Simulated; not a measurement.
Species: Rg. Configuration: [Rn] 5f14 6d10 7s1 (a chosen configuration; the ground configuration is not known). Method: Dirac Kohn-Sham, PBE, spin-unpolarised, spherical densities, point nucleus; computed with a radial shooting solver on a logarithmic mesh with Libxc functionals. Some entries of the table are withheld. Estimate them.

| orbital | occ. | eigenvalue (eV) | r(max) (bohr) |
|---|---|---|---|
| 1s1/2 | 2 | -188161.9 | 0.005326 |
| 2s1/2 | 2 | -38063.13 | 0.03499 |
| 2p1/2 | 2 | -36842.56 | (1) |
| 2p3/2 | 4 | -26486.28 | (2) |
| 3s1/2 | 2 | -10155.11 | 0.1009 |
| 3p1/2 | 2 | (3) | 0.09212 |
| 3p3/2 | 4 | (4) | 0.1152 |
| 3d3/2 | 4 | -6364.722 | 0.08714 |
| 3d5/2 | 6 | -5935.541 | 0.09277 |
| 4s1/2 | 2 | -2877.308 | 0.2237 |
| 4p1/2 | 2 | -2625.978 | 0.2186 |
| 4p3/2 | 4 | -1916.713 | 0.2609 |
| 4d3/2 | 4 | -1551.929 | 0.2469 |
| 4d5/2 | 6 | -1437.065 | 0.2578 |
| 4f5/2 | 6 | -958.0367 | (5) |
| 4f7/2 | 8 | -924.3922 | (6) |
| 5s1/2 | 2 | -733.4023 | 0.4465 |
| 5p1/2 | 2 | -624.1638 | 0.4522 |
| 5p3/2 | 4 | -423.0561 | 0.5321 |
| 5d3/2 | 4 | -271.3978 | 0.5509 |
| 5d5/2 | 6 | -242.9815 | 0.5735 |
| 6s1/2 | 2 | -126.2663 | 0.8904 |
| 6p1/2 | 2 | -88.2853 | 0.9402 |
| 5f5/2 | 6 | -65.3689 | 0.6213 |
| 5f7/2 | 8 | -59.5535 | 0.6341 |
| 6p3/2 | 4 | -48.0876 | 1.140 |
| 7s1/2 | 1 | -8.5536 | 2.146 |
| 6d3/2 | 4 | -8.1347 | 1.397 |
| 6d5/2 | 6 | -5.4171 | 1.493 |
| 7p1/2 | 0 | -2.3647 | 2.694 |

Answer. 
(1) 2p1/2 r(max) (bohr): 0.02306
(2) 2p3/2 r(max) (bohr): 0.03496
(3) 3p1/2 eigenvalue (eV): -9617.302
(4) 3p3/2 eigenvalue (eV): -7117.387
(5) 4f5/2 r(max) (bohr): 0.2110
(6) 4f7/2 r(max) (bohr): 0.2156

Cost: the calculation behind this needed 0.28 s (wall time) on one thread (processor not recorded).
